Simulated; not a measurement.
System: bromo(trifluoro)methane, CBrF₃ (charge 0, singlet). 
Structure (B3LYP-D3(BJ)/def2-TZVP minimum search):
```xyz
5

F     -1.1956    -0.7173    -1.1179
C     -0.8186    -0.0586    -0.0267
F     -1.2666    -0.7099     1.0419
F     -1.3644     1.1531    -0.0488
Br     1.1243     0.0805     0.0367
```

Basis-set convergence of Hartree-Fock and CCSD correlation energies (hartree) with the program. Valence correlation only, unless marked. No spin-orbit coupling. Frozen are the shells of the preceding noble gas and the d and f shells that filled before the atom's block. No relativistic terms.

```
basis        functions        E(HF)  E(corr, CCSD)
-----------  ---------  -----------  -------------
aug-cc-pVDZ        128  -2908.60456       -0.88362
aug-cc-pVTZ        243  -2908.77598       -1.10560
aug-cc-pVQZ        413  -2908.80202       -1.18325
```

Extrapolating the two largest sets (X = 3 and 4) as X^-3: E(corr) = (64·(-1.18325) - 27·(-1.10560))/37 = -1.2399 Eh, an estimate of the basis-set limit. The largest set recovers 95.4 % of it, the smallest 71.3 %.
